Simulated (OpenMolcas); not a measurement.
**At IV: effect of the level shift or regulariser**

```json
{
  "Program": "OpenMolcas 26.06",
  "Basis": "ANO-R2 [8s7p5d3f1g]",
  "Scalar Hamiltonian": "X2C, finite nucleus",
  "Active space": "4 electrons in 9 orbitals (RAS2 6s 6p; RAS3 6d, at most 2 electrons)",
  "State averaging": "2S+1 = 3 even, 6 roots; 2S+1 = 1 even, 12 roots; 2S+1 = 5 odd, 1 root; 2S+1 = 3 odd, 8 roots; 2S+1 = 1 odd, 8 roots",
  "Spin-orbit coupling": "RASSI with atomic mean-field integrals over the reference wave functions, term energies averaged over their components"
}
```

Methods on the same reference wave functions:
A. RASSCF
B. MS-RASPT2, IPEA 0.25 Eh, imaginary shift 0.1 Eh (closed shells correlated: 5d)
C. MS-RASPT2, IPEA 0.25 Eh, real shift 0.2 Eh (closed shells correlated: 5d)

Energies in cm-1 above 6s2 6p2 3P0.

```tsv
Level	A	B	C
6s2 6p2 3P0	0.0	0.0	0.0
6s2 6p2 3P1	21519	21830	21820
6s2 6p2 3P2 [51 %]	27876	27600	27600
6s2 6p2 1D2 [51 %]	54159	53900	53900
6s2 6p2 1S0	68998	68120	68130
6s 6p3 5S* 2 [72 %]	105824	114090	114050
```

Between B and C the level of the table that moves most is 6s 6p3 5S* 2 [72 %], by 39 cm-1 (lowest in C, highest in B). Moves below CASPT2's spread within the term are not significant.

From A to B the spin-free energies of the other terms of 6s2 6p2 shown, above 3P, scale by factors of 0.89 to 0.94.

The lowest spin-free term lies below A's lowest term by 0.444 hartree in B, 0.443 hartree in C.

CASPT2 breaks the degeneracy within a term, and the mean is taken; among the terms shown or strongly mixed into the levels shown the widest spread is 170 cm-1 (6s2 6p2 1D, B). Over all roots computed the reference weight is 0.89 to 0.95 in C; the roots of lowest weight are the least certain, and an intruder state may touch them. The run also gave levels led by 6s 6p2 6d, 6s2 6p 6d, which use shells meant for correlation; these and all levels above them are left out. Spin-orbit splittings of 6p shells tend to come out small when the coupling is added on scalar orbitals. Some terms mix strongly with configurations of 6d, whose occupation reaches 0.29 (6s 6p3 3D*, 6s 6p3 3P*) (figures for A; the like holds for B, C). Only configurations of the active space appear. The table leaves out levels that lie high or whose names do not pair safely across all columns.

A share in square brackets marks a mixed level and gives the weight of the term that names it, the lowest over the columns. * marks odd parity.

Time and hardware: 3 timed runs behind this needed 16 to 23 s of wall time each, on one thread (processor not recorded).
